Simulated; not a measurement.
Correlation energies from several functionals, in hartree. Species: No [Rn] 5f14 7s2; O4+ [He] 2s2; P3+ [Ne] 3s2; Rf4+ [Rn] 5f14. Calculated with a radial shooting solver on a logarithmic mesh with Libxc functionals: non-relativistic Kohn-Sham, PBE, spin-polarised, spherical densities, point nucleus. Every spin shell is full or empty, so the densities are truly spherical. Functionals are evaluated on that one density, not self-consistently.

| functional | No | O4+ | P3+ | Rf4+ |
|---|---|---|---|---|
| PW92 | -10.973 | -0.30772 | -1.0004 | -11.044 |
| PZ | -10.987 | -0.30716 | -0.99837 | -11.058 |
| Wigner | -5.5276 | -0.20650 | -0.62903 | -5.4703 |
| Chachiyo | -10.863 | -0.30179 | -0.98321 | -10.936 |
| PBE | -6.6148 | -0.10089 | -0.44134 | -6.6535 |
| PBEsol | -7.3622 | -0.12483 | -0.52416 | -7.3985 |
| LYP | -5.6506 | -0.12386 | -0.51025 | -5.6493 |
| AM05 | -10.394 | -0.27003 | -0.90128 | -10.471 |
| OP (B88) | -5.5653 | -0.13401 | -0.49165 | -5.5863 |
| TPSS | -6.6121 | -0.10277 | -0.44609 | -6.6501 |
| SCAN | -6.6891 | -0.10284 | -0.44725 | -6.7086 |

Timing: 4 timed runs behind this took 0.13 to 0.51 s of wall time each, on one thread (processor not recorded).
